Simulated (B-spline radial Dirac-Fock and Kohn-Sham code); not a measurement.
## Scattering functions of Rf⁴⁺

System: rutherfordium as Rf⁴⁺, configuration [Rn] 5f14 (predicted ground configuration).

These are calculated numbers from an atomic code on a B-spline grid; the model is Dirac-Fock densities. f₀ is the Fourier transform of the spherical electron density, S the Waller-Hartree incoherent function, and s = sin θ/λ. The electron scattering factor follows from the Mott-Bethe formula f_e = 0.023934 Å⁻¹·(Z − f₀)/s².

| s (Å⁻¹) | f₀ | S | f_e (Å) |
| --- | --- | --- | --- |
| 0 | 100.000 | 0.000 | – |
| 0.05 | 99.226 | 0.816 | 45.708 |
| 0.1 | 97.001 | 2.991 | 16.751 |
| 0.15 | 93.595 | 5.901 | 11.068 |
| 0.2 | 89.373 | 8.960 | 8.752 |
| 0.25 | 84.718 | 11.866 | 7.384 |
| 0.3 | 79.956 | 14.575 | 6.394 |
| 0.35 | 75.327 | 17.146 | 5.602 |
| 0.4 | 70.979 | 19.621 | 4.939 |
| 0.45 | 66.982 | 22.007 | 4.375 |
| 0.5 | 63.350 | 24.293 | 3.892 |
| 0.6 | 57.103 | 28.570 | 3.118 |
| 0.7 | 51.979 | 32.521 | 2.541 |
| 0.8 | 47.713 | 36.191 | 2.105 |
| 0.9 | 44.102 | 39.584 | 1.770 |
| 1 | 40.995 | 42.730 | 1.508 |
| 1.1 | 38.276 | 45.669 | 1.300 |
| 1.2 | 35.852 | 48.424 | 1.133 |
| 1.4 | 31.624 | 53.336 | 0.884 |
| 1.6 | 27.954 | 57.374 | 0.711 |
| 1.8 | 24.715 | 60.652 | 0.586 |
| 2 | 21.908 | 63.419 | 0.491 |
| 2.5 | 16.857 | 69.227 | 0.334 |
| 3 | 14.059 | 74.161 | 0.239 |
| 3.5 | 12.325 | 78.260 | 0.179 |
| 4 | 10.870 | 81.486 | 0.139 |
| 5 | 8.222 | 85.975 | 0.092 |
| 6 | 6.348 | 89.006 | 0.065 |

f₀ starts at the number of electrons, 100, and has fallen to half at s ≈ 0.75 Å⁻¹. The sum of ⟨r²⟩ over the electrons is 42.49 bohr². For an ion f_e diverges as s goes to zero, because of the net charge.
